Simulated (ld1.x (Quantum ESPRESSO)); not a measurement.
The numbers below are computed, except where a source is named.
**Hardness and transferability of assorted potentials**

Generated with ld1.x 7.5 (TM, RRKJ, ultrasoft, PAW), atompaw 4.2 or ONCVPSP 4.0.1. The cutoff is in Ry: for ld1.x and atompaw files where the sum of valence levels is converged to 10 mRy in a Bessel basis, for ONCV files where the hardest occupied wave has 1 mHa per electron of residual kinetic energy. The error is the largest all-electron minus pseudo excitation energy over each file’s own four to seven test configurations (ionisations up to +4, promotions, holes and added fractions of an electron), all of which were solved. The labels leave out finer settings (local radius, basis sizes, second energies), which also bear on the numbers. Spin-polarised tests are not counted. The rows are a selection from randomly drawn settings: files with unsolved tests, undetermined cutoffs or missed reference levels are left out.

A true bound ghost makes a file unfit for plane-wave use even where its test errors are small: the radial tests pick states by their node count and pass the ghost by.

```tsv
element	potential	cutoff (Ry)	largest error (meV)	bound ghosts
B	TM, PBE, scalar-relativistic, rc 1.70/1.95/1.65 (spd), local p, core correction yes, reference 2s2 2p1	21	+74	none
N	RRKJ, PBE, non-relativistic, rc 0.70/1.60 (sp), local smoothed, core correction yes, reference 2s2 2p2	140	+1231	none
Al	TM, LDA (PZ), scalar-relativistic, rc 1.70/1.75/1.75 (spd), local d, core correction no, reference 3s2 3p1	10	+99	none
Mo	TM, PBEsol, scalar-relativistic, rc 2.60/1.60/1.80 (spd), local d, core correction yes, reference 4p6 4d5 5s0.5 5p0	45	-116	s
Sb	PAW, PBE, scalar-relativistic, rc 2.15/2.20/0.85 (spd), local smoothed, core correction yes, reference 4d10 5s1.5 5p3.5	160	-48	none
Fr	TM semilocal, BP86, scalar-relativistic, rc 4.00/4.20/4.20 (spd), local p, core correction yes, reference 6d0.5 7s0.5 7p0	6	-4.8	none
```

(1) Fill in the row for V: PAW, PBE, scalar-relativistic, rc 1.75/1.60/2.10 (spd), local smoothed, core correction yes, reference 3s2 3p6 3d3 4s1.75 4p0.25.

Results:

(1) cutoff 35 Ry, largest error -8.4 meV, bound ghosts: none.

Timing: 7 timed runs behind this took 0.91 to 3.2 s of wall time each (median 1.5 s), on one thread (processor not recorded).
